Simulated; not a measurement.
C$_{4}$H$_{12}$MgN$_{2}$, singlet, geometry from GFN2-xTB (such geometries of metal compounds can be far from the true shape); CASSCF(4,3)/STO-3G.

Input for the program:
Input:
```yaml
crystal:
  periodic: [false, false, false]
  atoms:
    - {symbol: Mg, position_ang: [-1.17384087, -0.19716862, -0.30402117]}
    - {symbol: N, position_ang: [-0.59916518, 1.63445753, 0.00296755]}
    - {symbol: C, position_ang: [0.12682161, 2.22799257, -1.08857863]}
    - {symbol: C, position_ang: [0.12250224, 1.80806407, 1.23386261]}
    - {symbol: H, position_ang: [0.24371885, 3.30691627, -0.91341620]}
    - {symbol: H, position_ang: [1.14284255, 1.80847597, -1.21968569]}
    - {symbol: H, position_ang: [-0.43208166, 2.08640714, -2.01710355]}
    - {symbol: H, position_ang: [1.14067935, 1.37252117, 1.20885191]}
    - {symbol: H, position_ang: [0.23724116, 2.87868300, 1.45291879]}
    - {symbol: H, position_ang: [-0.43588271, 1.34409459, 2.05167556]}
    - {symbol: N, position_ang: [0.00780052, -1.73378832, -0.15612917]}
    - {symbol: C, position_ang: [0.27328376, -2.16078736, 1.19220469]}
    - {symbol: C, position_ang: [1.23926529, -1.57932964, -0.88116901]}
    - {symbol: H, position_ang: [0.78359639, -3.13435939, 1.17948768]}
    - {symbol: H, position_ang: [0.92183840, -1.46167404, 1.75443170]}
    - {symbol: H, position_ang: [-0.67091829, -2.27167669, 1.73142996]}
    - {symbol: H, position_ang: [1.93486136, -0.85592636, -0.41229634]}
    - {symbol: H, position_ang: [1.76600656, -2.54219993, -0.93408380]}
    - {symbol: H, position_ang: [1.02250362, -1.24556059, -1.89974255]}
basis:
  gaussian:
    orbitals: STO-3G
hamiltonian:
  xc: hf
magnetization: {spin_polarized: false}
correlation: {active_space: {window: {electrons: 4, orbitals: 3}}}
```

Task: Predict the main parts of the log of this run.

Result: 
```
Functional definition: HF
683 factors; integrals over basis functions are off by at most 2.5e-4 eV
mean field evaluation 1: about -12546.1441 eV, gradient 2.9e1 eV
mean field evaluation 2: about -12547.4626 eV, gradient 2.9e1 eV
mean field evaluation 4: about -12550.3848 eV, gradient 2.4e0 eV
mean field evaluation 8: about -12550.4184 eV, gradient 1.1e-1 eV
mean field -12550.41855721 eV, -461.2193749983 hartree, gradient 8.2e-7 eV, S^2 0.000000; 0 other end points of the search recorded, 0 dependent functions left out
reference -12550.41855721 eV, -461.2193749983 hartree; 31, 31 occupied and 20, 20 virtual orbitals, 683 factors
state -12550.72445752 eV, -461.2306166273 hartree
Total energy: -12550.72445752 eV, -461.2306166273 hartree
```
